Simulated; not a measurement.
A set of 12 reactions (redistribution), with CCSD(T)/CBS values in kJ/mol:

| reaction | ΔE |
| --- | --- |
| `C[SiH](O)C(N)=O` + `O[SiH](F)O[SiH2]Cl` → `C[Si@H](O)O[Si@@H](O)F` + `NC(=O)[SiH2]Cl` | -12.4 |
| `CC[O][Al]([F])[F]` + `C[SiH](F)F` → `[F][AlH][F]` + `CCO[Si](C)(F)F` | -0.6 |
| `[CH3][Al]([OH])[CH2]F` + `O[SiH2][SiH2]O[SiH3]` → `[CH3][Al]([OH])[SiH2]O` + `FC[SiH2]O[SiH3]` | -10.7 |
| `C[O][Sc]([F])[F]` + `C[SiH](O)O[SiH3]` → `[F][Sc]([F])[O][SiH3]` + `CO[SiH](C)O` | 1.6 |
| `BrB(Br)Br` + `[NH2][In]([F])[Br]` → `FB(Br)Br` + `[NH2][In]([Br])[Br]` | -139.5 |
| `CBN[SiH3]` + `[AlH2][BH]C[SeH]` → `[SiH3]NB[SeH]` + `CC[BH][AlH2]` | -37.0 |
| `C=C(F)B(O)F` + `N[SiH2]F` → `OB(F)F` + `C=C(F)[SiH2]N` | 32.3 |
| `[CH3][Cd][SH]` + `OCB(O)O` → `[OH][Cd][SH]` + `CB(O)CO` | 123.3 |
| `C[Si](F)(S)Cl` + `N#[C][In]([Cl])[Cl]` → `C[Si](S)(Cl)Cl` + `N#[C][In]([F])[Cl]` | 105.5 |
| `O=C=[N][Hf]([F])([F])[F]` + `[CH3][GeH]([F])[Br]` → `[F][Hf]([F])([F])[Br]` + `[CH3][GeH]([F])[N]=C=O` | 4.9 |
| `CC[Te][SiH3]` + `C=C(C)[SiH3]` → `C=C([SiH3])[SiH3]` + `CC[Te]C` | 53.4 |
| `N[SiH](O)Br` + `C[SiH](N)CN` → `NC[SiH](O)Br` + `C[SiH](N)N` | 1.0 |

Isolated molecules relaxed with PBE0-D4/def2-TZVP; ΔE leaves out vibrations. CCSD(T)/CBS is the MP2 limit (def2-TZVPP, def2-QZVPP) plus CCSD(T) − MP2 in def2-TZVPP, frozen cores. This one scheme is used for every species. Functionals use def2-TZVPP. B3LYP here is the variant with VWN-RPA as its local correlation; programs differ in this. def2 core potentials past Kr. For Br, Cd, Ge, Hf, In, Sc, Se, Te outer-core shells are correlated without core-valence functions, which leaves a few kJ/mol of doubt a bond. Scalar relativity is left out up to krypton. One conformer a species, not always the lowest. Close contacts that the SMILES don't draw, and that count in the energies: Se···Al 2.75 Å in `[AlH2][BH]C[SeH]`.

(1) Give the mean, mean absolute and largest difference (level minus CCSD(T)/CBS, kJ/mol) for: PBE-D4, PBE0-D4, B3LYP-D4, PBE, r2SCAN, PBE0, B3LYP, HF/def2-TZVPP, MP2/def2-TZVPP, HF/def2-QZVPP, MP2/def2-QZVPP, SCS-MP2/def2-QZVPP, HF/CBS(def2), CCSD/CBS(def2). (An estimate is asked.)

The largest T1 diagnostic in the set is 0.017, for `O=C=[N][Hf]([F])([F])[F]` (customary mark 0.02).

CCSD(T)/CBS is a level of theory with its own doubt, and the functionals carry their triple-zeta basis error, so these figures describe this set and don't rank the functionals.

Answers

(1) The calculation gave: 
```tsv
level	mean	mean absolute	largest
PBE-D4	0.7	4.7	-12.0
PBE0-D4	0.7	3.3	10.1
B3LYP-D4	0.7	2.7	7.2
PBE	0.7	3.9	-9.5
r2SCAN	0.7	2.3	7.3
PBE0	0.7	3.0	10.6
B3LYP	0.6	3.8	-9.1
HF/def2-TZVPP	-2.0	8.9	-36.9
MP2/def2-TZVPP	1.4	2.1	12.8
HF/def2-QZVPP	-2.3	8.4	-35.5
MP2/def2-QZVPP	1.2	1.7	7.3
SCS-MP2/def2-QZVPP	0.4	1.4	-3.3
HF/CBS(def2)	-2.3	8.3	-35.3
CCSD/CBS(def2)	-0.1	1.4	-5.2
```

Wall times of runs on species here (4 to 15 atoms): PBE-D4/def2-TZVPP single point (48 runs), 0.6 to 15 s each on 2 to 4 threads, plus one NVIDIA H100 GPU for 5 of the runs; PBE0-D4/def2-TZVPP single point (48 runs), 0.65 to 13 s each on 2 to 4 threads, plus one NVIDIA H100 GPU for 5 of the runs; MP2/def2-QZVPP single point (46 runs), 2.5 to 45 s each on 2 to 4 threads, plus one NVIDIA H100 GPU for 7 of the runs; PBE0-D4/def2-TZVP relaxation (48 runs), 6.5 s to 3.7 min each on 2 to 4 threads, plus one NVIDIA H100 GPU for 6 of the runs; CCSD(T)/def2-TZVPP single point (48 runs), 3.6 s to 16 min each on 2 to 4 threads, plus one NVIDIA H100 GPU for 8 of the runs; PBE0-D4/def2-TZVP vibrational analysis (30 runs), 14 s to 7.3 min each on 2 to 4 threads. They ran on various AMD EPYC, Arm Neoverse and Intel Xeon processors (where recorded). Some hosts and some GPUs were shared, and the program was a development build.
